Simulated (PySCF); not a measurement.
The aim was a calculation of C$_{2}$H$_{6}$Cl$_{2}$Si (SMILES C[Si](C)(Cl)Cl), singlet, at a GFN2-xTB geometry with PBE/3-21G in PySCF.

Here is a job for PySCF.
```python
from pyscf import gto, scf, dft

mol = gto.Mole()
mol.atom = '''
    C     1.394125   -1.534701   -0.233123
    Si   -0.022803   -0.299233    0.052260
    C    -1.598224   -1.143546    0.700870
    Cl    0.580086    1.101449    1.397209
    Cl   -0.447480    0.638645   -1.701110
    H     1.116935   -2.290885   -0.961479
    H     2.285294   -1.034511   -0.603397
    H     1.663628   -2.044661    0.686909
    H    -2.396331   -0.422537    0.857866
    H    -1.963340   -1.888237   -0.000041
    H    -1.416647   -1.642013    1.648346
'''
mol.basis = '3-21g'
mol.charge = 0
mol.spin = 0
mol.verbose = 5
mol.build()

mf = dft.RKS(mol)
mf0 = mf
mf = mf0.density_fit(auxbasis='def2-universal-jkfit')
mf0.xc = 'pbe'
mf.kernel()
```

The log (banner, timings and long lists left out):

```
PySCF version 2.14.0

[INPUT] verbose = 5
[INPUT] max_memory = 4000
[INPUT] num. atoms = 11
[INPUT] num. electrons = 66
[INPUT] charge = 0
[INPUT] spin (= nelec alpha-beta = 2S) = 0
[INPUT] symmetry False subgroup None
[INPUT] Mole.unit = angstrom
[INPUT] Symbol           X                Y                Z      unit          X                Y                Z       unit  Magmom
[...]
[INPUT] ---------------- BASIS SET ----------------
[INPUT] l, kappa, [nprim/nctr], expnt,             c_1 c_2 ...
[INPUT] C
[...]
                                25.9109           0.358794
                                5.53335           0.700713
[...]
                                0.770545          1.21584
[...]
                                0.770545          0.860619
[...]
[INPUT] H
[...]
                                0.824547          0.904691
[...]
[INPUT] Cl
[...]
                                207.857           0.380363
                                45.1554           0.67819
[...]
                                13.9765           0.0511338
                                3.8871            0.991337
[...]
                                0.526955          1.18252
[...]
                                13.9765           0.458682
                                3.8871            0.601962
[...]
                                0.526955          0.822321
[...]
[INPUT] Si
[...]
                                137.336           0.386229
                                29.7601           0.67238
[...]
                                8.31729           0.10741
                                2.21645           0.951446
[...]
                                0.302422          1.25165
[...]
                                8.31729           0.457578
                                2.21645           0.607427
[...]
                                0.302422          0.956883
[...]
nuclear repulsion = 363.832877512901
number of shells = 43
number of NR pGTOs = 129
number of NR cGTOs = 69
basis = 3-21g
ecp = {}

******** <class 'pyscf.df.df_jk.DFRKS'> ********
method = DFRKS
initial guess = minao
damping factor = 0
level_shift factor = 0
DIIS = <class 'pyscf.scf.diis.CDIIS'>
diis_start_cycle = 1
diis_space = 8
diis_damp = 0
SCF conv_tol = 1e-09
SCF conv_tol_grad = None
SCF max_cycles = 50
direct_scf = False
XC library pyscf.dft.libxc version 7.1.2
    S. Lehtola, C. Steigemann, M. J. T. Oliveira, and M. A. L. Marques,  SoftwareX 7, 1–5 (2018)
XC functionals = LDA,VWN
[...]
 -6.41176092e-01 -4.73061984e-01 -4.05206699e-01 -3.95435782e-01
 -3.85584510e-01 -3.76413052e-01 -3.54947813e-01 -3.51444043e-01
 -3.39869646e-01 -2.98939644e-01 -2.93639079e-01 -2.86189505e-01
 -2.72598050e-01 -1.24789486e-02  7.83586483e-03  4.92026295e-02
  6.14864327e-02  1.06686267e-01  1.21433794e-01  1.27371719e-01
  1.34618938e-01  1.37846802e-01  1.55126377e-01  2.78203719e-01
  2.90500583e-01  3.48882970e-01  3.58597328e-01  4.94193477e-01
  4.95738418e-01  4.98274132e-01  5.17682218e-01  6.30467755e-01
  6.41635738e-01  7.09367893e-01  7.22704685e-01  7.44105945e-01
  7.59011082e-01  7.71595130e-01  8.20533968e-01  8.20758459e-01
  8.46569726e-01  9.82411567e-01  1.00014923e+00  1.02247070e+00
  1.02633700e+00  1.03720726e+00  1.09169382e+00  1.62388015e+00
  1.75848787e+00]
nelec by numeric integration = 65.99999643811324
E1 = -2495.152308375269  E2 = 852.7655483093723  Ecoul = 938.2441900116531  Exc = -85.47864170228085
cycle= 9 E= -1278.553882553  delta_E= -3.41e-11  |g|= 1.25e-06  |ddm|= 2e-05
[...]
  mo_energy =
[-9.95925765e+01 -9.95924049e+01 -6.47293610e+01 -9.72601977e+00
 -9.72590539e+00 -9.06667322e+00 -9.06595403e+00 -6.93877762e+00
 -6.93860537e+00 -6.92926901e+00 -6.92905035e+00 -6.92888524e+00
 -6.92867408e+00 -5.06734900e+00 -3.51279480e+00 -3.50978186e+00
 -3.50599713e+00 -7.96693497e-01 -7.61777175e-01 -6.58413620e-01
 -6.41176439e-01 -4.73062208e-01 -4.05206859e-01 -3.95436158e-01
 -3.85584840e-01 -3.76413262e-01 -3.54947962e-01 -3.51444253e-01
 -3.39870011e-01 -2.98939771e-01 -2.93639212e-01 -2.86189624e-01
 -2.72598245e-01 -1.24792384e-02  7.83577006e-03  4.92024893e-02
  6.14861776e-02  1.06686098e-01  1.21433685e-01  1.27371413e-01
  1.34618797e-01  1.37846407e-01  1.55126212e-01  2.78203433e-01
  2.90500417e-01  3.48882653e-01  3.58597313e-01  4.94193351e-01
  4.95738250e-01  4.98274105e-01  5.17682155e-01  6.30467682e-01
  6.41635627e-01  7.09367710e-01  7.22704483e-01  7.44105692e-01
  7.59010773e-01  7.71594954e-01  8.20533806e-01  8.20758173e-01
  8.46569443e-01  9.82411353e-01  1.00014908e+00  1.02247023e+00
  1.02633686e+00  1.03720666e+00  1.09169353e+00  1.62387989e+00
  1.75848766e+00]
nelec by numeric integration = 65.99999643810824
E1 = -2495.1523182085075  E2 = 852.7655581426098  Ecoul = 938.2442006247388  Exc = -85.47864248212898
Extra cycle  E= -1278.553882553  delta_E= -9.09e-13  |g|= 9.29e-07  |ddm|= 4.47e-06
converged SCF energy = -1278.553882553
```

Diagnose this run.

xc was set on the first object after density_fit() had made a second one. The run ends without an error, but with the wrong result: -1278.55388 Eh against -1282.76876 Eh for the correct input (4.21 Eh). Signs: functional in use LDA,VWN in place of pbe. Mend: set xc ahead of density_fit(), or drop density fitting and set xc on the one object, as below; the PBE energy quoted is from this run without density fitting.
```diff
 mf = dft.RKS(mol)
-mf0 = mf
-mf = mf0.density_fit(auxbasis='def2-universal-jkfit')
-mf0.xc = 'pbe'
+mf.xc = 'pbe'
 mf.kernel()
```
